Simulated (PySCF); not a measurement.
# Solvent effects on NMR parameters

Atoms are numbered as in `[CH2:1]=[CH:2][SiH:3]1[NH:4][SiH2:5][NH:6][SiH2:7][NH:8]1`. Hydrogens are named by the atom that carries them. Ha(Si5), Ha(Si7) are cis to C2 on the ring; Ha(C1) is cis to Si3; Hb(Si5), Hb(Si7) are trans to C2 on the ring; Hb(C1) is trans to Si3.

GIAO PBE0/pcSseg-1 in PySCF 2.14.0 with density-fitted response routines on one PBE0-D3(BJ)/def2-SVP conformer, non-relativistic, equivalent nuclei averaged. Solvents enter as an IEF-PCM continuum (chloroform with ε = 4.7, acetonitrile with ε = 35.7) around the gas-phase geometry. Shifts are referred to TMS computed in the same medium.

Gas phase, δ in ppm: C1 146.9, C2 145.8, Si3 -21.4, Si5/Si7 -34.4, Hb(C1) 6.45, Ha(C1) 6.38, H(C2) 6.37, Ha(Si5)/Ha(Si7) 5.41, H(Si3) 5.31, Hb(Si5)/Hb(Si7) 5.26, H(N6) 0.53, H(N4)/H(N8) 0.04. Dipole moment 1.10 D.

**Question.** How does each δ change in the continuum?

**Answer.** 
```tsv
atoms	environment	Δδ, chloroform	Δδ, acetonitrile
C1	terminal =CH2 carbon	+1.4	+1.9
C2	alkene CH	+0.5	+1.0
Si3	silicon bonded to C, 2 N, H, in a 6-membered ring	-0.5	-0.7
Si5/Si7	silicon bonded to 2 N, 2 H, in a 6-membered ring	-0.4	-0.6
Hb(C1)	hydrogen on a terminal =CH2 carbon	+0.11	+0.15
Ha(C1)	hydrogen on a terminal =CH2 carbon	+0.07	+0.09
H(C2)	hydrogen on an alkene CH	+0.10	+0.15
Ha(Si5)/Ha(Si7)	hydrogen on a silicon bonded to 2 N, in a 6-membered ring	-0.08	-0.11
H(Si3)	hydrogen on a silicon bonded to C, 2 N, in a 6-membered ring	-0.11	-0.16
Hb(Si5)/Hb(Si7)	hydrogen on a silicon bonded to 2 N, in a 6-membered ring	-0.06	-0.08
H(N6)	hydrogen on a nitrogen bonded to 2 Si, in a 6-membered ring	+0.45	+0.62
H(N4)/H(N8)	hydrogen on a nitrogen bonded to 2 Si, in a 6-membered ring	+0.48	+0.65
```

Changes are relative to the gas phase. The dipole moment becomes 1.29 D in chloroform, 1.36 D in acetonitrile.

**Question.** Which of the listed nuclei move most (in ppm), and what does the model miss? (N and O are left out, as their reference compounds move with the solvent too.)

**Answer.** C1 (terminal =CH2 carbon, +1.9 ppm) in acetonitrile. A continuum only polarises the solute; specific hydrogen bonds, the anisotropy of aromatic solvents and changes of geometry or conformer are outside it.

Cost: 3 timed runs behind this (PBE0/pcSseg-1 NMR shielding; inputs of 19 atoms) needed 33 to 46 s of wall time each, on one thread of AMD EPYC 7R43 or Arm Neoverse V2. The hosts were shared with other jobs.
